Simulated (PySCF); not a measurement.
From one molecule to another.

First species: C7H6F (charge +1).
InChI=1S/C7H6F/c1-6-4-2-3-5-7(6)8/h2-5H,1H2/q+1

Second species: C5H11FO.
SMILES: `COC[C@H](C)CF`

Levels: B3LYP/def2-SVPD for HOMO energy, LUMO energy, HOMO–LUMO gap, static isotropic polarisability and electronic spatial extent ⟨r²⟩ about the centre of nuclear charge; TDDFT B3LYP/def2-SVPD for lowest singlet excitation; TDA B3LYP/def2-SVPD for lowest triplet excitation (Tamm–Dancoff); GFN2-xTB for rotational constant A and rotational constant C. Geometries: GFN2-xTB. Each structure is a single optimised conformer of the isolated species, non-relativistic unless stated. Electronic properties by PySCF.

The conformers computed, where there is a choice (atom-mapped SMILES and torsion angles):
- `[CH3:1][O:2][CH2:3][C@H:4]([CH3:5])[CH2:6][F:7]`: C1–O2–C3–C4 -179°, O2–C3–C4–C5 -177°, C3–C4–C6–F7 -173°

Values for the first species:

```
HOMO energy                                                       : -12.65 eV
LUMO energy                                                       : -9.21 eV
HOMO–LUMO gap                                                     : 3.44 eV
Lowest singlet excitation                                         : 2.84 eV
Lowest triplet excitation (Tamm–Dancoff)                          : 1.89 eV
Static isotropic polarisability                                   : 78.4 au
Electronic spatial extent ⟨r²⟩ about the centre of nuclear charge : 818 bohr²
Rotational constant A                                             : 3.315 GHz
Rotational constant C                                             : 1.358 GHz
```

(1) Estimate the same properties for the second species, and the change in each.

Answers

(1) 
| property | first | second | second less first |
| --- | --- | --- | --- |
| HOMO energy | -12.65 eV | -7.45 eV | +5.20 eV |
| LUMO energy | -9.21 eV | 0.36 eV | +9.57 eV |
| HOMO–LUMO gap | 3.44 eV | 7.81 eV | +4.37 eV |
| lowest singlet excitation | 2.84 eV | 6.81 eV | +3.97 eV |
| lowest triplet excitation (Tamm–Dancoff) | 1.89 eV | 6.66 eV | +4.77 eV |
| static isotropic polarisability | 78.4 au | 69.3 au | -9.1 au |
| electronic spatial extent ⟨r²⟩ about the centre of nuclear charge | 818 bohr² | 1062 bohr² | +244 bohr² |
| rotational constant A | 3.315 GHz | 4.556 GHz | +1.241 GHz |
| rotational constant C | 1.358 GHz | 1.110 GHz | -0.248 GHz |

On the first: The polarisability is 11.62 Å³ as a volume (1 au = 0.148185 Å³), or 1.40 au for each of the 56 electrons. The vertical singlet–triplet gap S1 − T1 is 0.95 eV (TDDFT singlet less Tamm–Dancoff triplet; S1: HOMO→LUMO, weight 0.98; T1: HOMO→LUMO, weight 0.98).

On the second: In wavenumbers S1 is 54900 cm⁻¹ (1 eV = 8065.54 cm⁻¹). No computed singlet falls in the visible range (750 to 380 nm, 1.65 to 3.26 eV); S1 lies 3.55 eV above its blue end.

Of two timed runs behind this (TDDFT B3LYP/def2-SVPD; inputs of 14 to 18 atoms), the shorter took 36 s of wall time and the longer 79 s, on one thread of Arm Neoverse N1 (where recorded). Some hosts were shared with other jobs, which can slow a run.
